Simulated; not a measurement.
Reaction (substitution at a C–B bond): `C=NB(C)[SiH3]` + `[NH2][ZnH]` → `C[NH][ZnH]` + `C=NB[SiH3]`

Gas-phase electronic energies from the program, PBE0-D4/def2-TZVP geometries. CBS: MP2 limit from def2 TZ/QZ plus the TZ coupled-cluster correction, frozen cores. DFT in def2-TZVPP. Scalar relativity is left out up to krypton. One conformer a species, not always the lowest.

| level | ΔE (kJ/mol) |
| --- | --- |
| PBE0-D4 | 87.8 |
| MP2/CBS(def2) | 95.2 |

Problem. What does CCSD(T)/CBS give? (An estimate is asked.)

Solution. The program gave: +89.6 kJ/mol. The listed levels differ from it by -1.8, 5.6 kJ/mol.

Largest T1 diagnostic among the species: 0.017.

In def2-TZVPP, CCSD(T) changes the Hartree–Fock value by +6.8 kJ/mol (the triples alone add +0.7 kJ/mol) and MP2 by +12.3 kJ/mol.

Wall-clock times of runs on species here: CCSD(T)/def2-TZVPP single point (2 runs), 83 s to 2.2 min each. They ran on 2 to 4 threads of Intel Xeon Platinum 8175M or Intel Xeon Platinum 8259CL. Shared hosts; development build.
